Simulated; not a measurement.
PBE exchange is replaced step by step with exact exchange (0 % is PBE, 25 % PBE0; no dispersion term), basis def2-SVP. System: W(C6H5NMe2)(CO)3 (C₁₁H₁₁NO₃W). Charge 0, multiplicity 1. Geometry: PBE-D4/def2-SVP, each spin state at its own.

Geometry of the singlet:

Cartesian coordinates in Å:
```
W 1.245 -0.687 -0.666
C -0.437 0.718 0.536
N -1.792 0.542 0.680
C -2.680 0.909 -0.413
C -2.278 -0.437 1.641
C 0.112 1.435 -0.593
C 1.519 1.646 -0.707
C 2.428 1.169 0.283
C 1.901 0.363 1.332
C 0.496 0.139 1.472
H -2.544 1.972 -0.697
H -2.526 0.276 -1.316
H -3.727 0.790 -0.080
H -3.383 -0.429 1.635
H -1.950 -0.187 2.670
H -1.935 -1.469 1.399
H -0.543 1.832 -1.375
H 1.898 2.212 -1.570
H 3.507 1.349 0.195
H 2.580 -0.081 2.074
H 0.143 -0.471 2.309
C -0.298 -1.818 -1.175
O -1.293 -2.398 -1.409
C 2.280 -2.319 -0.220
O 2.911 -3.257 0.088
C 1.962 -0.871 -2.504
O 2.405 -0.930 -3.588
```

In the def2 sets W takes a core potential; there is no spin–orbit coupling.

| exact exchange (%) | HOMO (eV) | LUMO (eV) | gap (eV) | triplet − singlet (kJ/mol) |
| --- | --- | --- | --- | --- |
| 5 | -4.91 | -1.99 | 2.92 | 223.9 |
| 10 | -5.09 | -1.85 | 3.24 | 224.2 |
| 35 | -6.01 | -1.14 | 4.86 | 223.7 |
| 50 | -6.57 | -0.72 | 5.86 | 221.8 |

Question: Fit a straight line to the column «triplet − singlet (kJ/mol)» against the share of exact exchange and predict its value at 15 %.

Answer: With x = exact exchange (%) and y = triplet − singlet (kJ/mol): mean x = 25, mean y = 223.4; Σ(x − x̄)(y − ȳ) = -59, Σ(x − x̄)² = 1350; slope b = -0.0437, intercept a = ȳ − b·x̄ = 224.5. The residuals of the fitted rows reach 0.7. At x = 15 the line gives 224.5 + (-0.0437 × 15) = 223.8; the run gave 224.4, 0.6 more than the line.

Timing: 10 timed runs behind this (inputs of 27 atoms) needed 3.7 to 9.5 s of wall time each (median 5.5 s), on one NVIDIA H100 GPU, with 2 threads of AMD EPYC 7R13. Launch command: `dft run in.yaml --threads 2 --pin off --events-out ev --progress --plain --max-ram 22528MiB --backend cuda --devices 0, --max-vram 18GiB`. The hosts and some GPUs were shared with other jobs. The program was a development build.
